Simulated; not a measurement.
Values are calculated unless marked as measured or tabulated.
Initial-state core-level shifts of neutral thorium when its valence configuration changes from [Rn] 6d2 7s2. Level of theory: Dirac Kohn-Sham, PBE, spin-unpolarised, spherical densities, finite nucleus; open shells are shared between the two j in proportion to 2j + 1; Fermi nuclear charge, rms radius 5.7848 fm (a radial shooting solver on a logarithmic mesh with Libxc functionals). Shifts are changes of the shell-averaged eigenvalues in eV (positive: less bound); the change of the density at the nucleus, which sets a Mossbauer isomer shift, is in e/bohr^3, on a base of 5.217e+06.

| valence | 3d | 4p | 6s | 6p | density at nucleus |
|---|---|---|---|---|---|
| 5f1 6d1 7s2 | +4.363 | +4.328 | +2.533 | +1.919 | -101.7 |
| 5f1 6d2 7s1 | +5.113 | +5.071 | +3.328 | +2.635 | -232.4 |
| 6d2 7s1 7p1 | -1.294 | -1.296 | -1.281 | -1.258 | -121.9 |
| 5f0.5 6d2 7s1.5 | +2.790 | +2.764 | +1.794 | +1.422 | -126.0 |
| 6d3 7s1 | +1.067 | +1.055 | +1.029 | +0.919 | -149.9 |
| 5f0.5 6d1 7s1.5 7p1 | +0.457 | +0.440 | -0.514 | -0.749 | -90.9 |
| 6d1 7s2 7p1 | -2.567 | -2.552 | -2.469 | -2.303 | +49.4 |
| 6d4 | +1.949 | +1.929 | +1.899 | +1.697 | -282.2 |

Timing: 9 timed runs behind this needed 0.18 to 0.23 s of wall time each (median 0.19 s), on one thread (processor not recorded).
